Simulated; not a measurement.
`CB[Si]1(N)C=N1` + `CC(N)F` → `CBC(C)N` + `N[Si]1(F)C=N1`  (formal exchange of groups at a B–Si bond)

Gas-phase electronic energies from the program, PBE0-D4/def2-TZVP geometries. CBS: MP2 limit from def2 TZ/QZ plus the TZ coupled-cluster correction, frozen cores. Functionals use def2-TZVPP. One conformer a species, not always the lowest.

| level | ΔE (kcal/mol) |
| --- | --- |
| r2SCAN-D4 | -36.0 |
| PBE0-D4 | -36.1 |
| ωB97M-V | -40.6 |
| PBE | -30.9 |

Task: What does CCSD(T)/CBS give? (Estimate.)

Result: the program gave: -41.4 kcal/mol. The listed levels differ from it by 5.4, 5.3, 0.8, 10.5 kcal/mol.

Largest T1 diagnostic among the species: 0.018.

In def2-TZVPP, CCSD(T) changes the Hartree–Fock value by +4.5 kcal/mol (the triples alone add +1.6 kcal/mol) and MP2 changes it by +1.3 kcal/mol. From PBE to PBE0 (25 % exact exchange), in def2-TZVPP and without D4, ΔE moves by −4.9 kcal/mol.

CCSD(T)/CBS has its own doubt, a few kJ/mol and more with outer-core shells, so smaller differences from it don't rank the levels.

Wall times of runs on species here (8 to 15 atoms): PBE0-D4/def2-TZVPP single point (4 runs), 2.8 to 3.4 s each; CCSD(T)/def2-TZVPP single point (4 runs), 89 s to 15 min each. They ran on 2 to 4 threads of Arm Neoverse V1 or Arm Neoverse V2. The hosts were shared, so the times are rough. The program was a development build.
